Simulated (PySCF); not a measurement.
GeH₇NOSi. Atoms are numbered in the order given.

```xyz
11

O      2.0835     0.6270     0.0725
Ge     0.7513    -0.5569     0.0819
N     -0.7514     0.1246    -0.7050
Si    -2.1772     0.7271     0.0815
H      1.8591     1.4533     0.5153
H      0.3577    -0.9235     1.5198
H      1.3114    -1.7168    -0.7429
H     -0.6958     0.2247    -1.7156
H     -2.3722     2.1967    -0.1214
H     -2.0113     0.4655     1.5402
H     -3.4195     0.0518    -0.4024
```

Geometry optimised at ωB97X-D3(BJ)/def2-SVP. The structure was generated by enumeration, and PubChem lists no compound with its InChIKey, so it may never have been made. The values are those of a single conformer.

Computed with HF/def2-TZVP (PySCF).

ESP charges are fitted to the potential on shells at 1.4 to 2.0 van der Waals radii. Atomic charges (e):

```json
[
 {"atom": "O1", "Löwdin": "-0.31", "meta-Löwdin": "-0.81", "ESP fit": "-0.77", "IAO": "…", "Mulliken": "-0.70"},
 {"atom": "Ge2", "Löwdin": "0.45", "meta-Löwdin": "1.06", "ESP fit": "0.80", "IAO": "…", "Mulliken": "0.68"},
 {"atom": "N3", "Löwdin": "-0.33", "meta-Löwdin": "-0.87", "ESP fit": "-0.83", "IAO": "-1.01", "Mulliken": "-0.77"},
 {"atom": "Si4", "Löwdin": "0.22", "meta-Löwdin": "0.79", "ESP fit": "0.50", "IAO": "…", "Mulliken": "0.46"},
 {"atom": "H5", "Löwdin": "0.16", "meta-Löwdin": "0.34", "ESP fit": "0.44", "IAO": "0.36", "Mulliken": "0.33"},
 {"atom": "H6", "Löwdin": "-0.08", "meta-Löwdin": "-0.13", "ESP fit": "-0.11", "IAO": "…", "Mulliken": "-0.02"},
 {"atom": "H7", "Löwdin": "-0.08", "meta-Löwdin": "-0.12", "ESP fit": "-0.09", "IAO": "…", "Mulliken": "-0.02"},
 {"atom": "H8", "Löwdin": "0.17", "meta-Löwdin": "0.23", "ESP fit": "0.40", "IAO": "0.26", "Mulliken": "0.25"},
 {"atom": "H9", "Löwdin": "-0.07", "meta-Löwdin": "-0.16", "ESP fit": "-0.12", "IAO": "-0.20", "Mulliken": "-0.07"},
 {"atom": "H10", "Löwdin": "-0.06", "meta-Löwdin": "-0.15", "ESP fit": "-0.09", "IAO": "-0.19", "Mulliken": "-0.06"},
 {"atom": "H11", "Löwdin": "-0.07", "meta-Löwdin": "-0.16", "ESP fit": "-0.12", "IAO": "-0.20", "Mulliken": "-0.07"}
]
```

**Question.** Complete the blanks. (The exact figures need the calculation; the answer reports its results.)

**Answer.** 
- O1, IAO: -0.85
- Ge2, IAO: 1.19
- Si4, IAO: 0.96
- H6, IAO: -0.17
- H7, IAO: -0.16
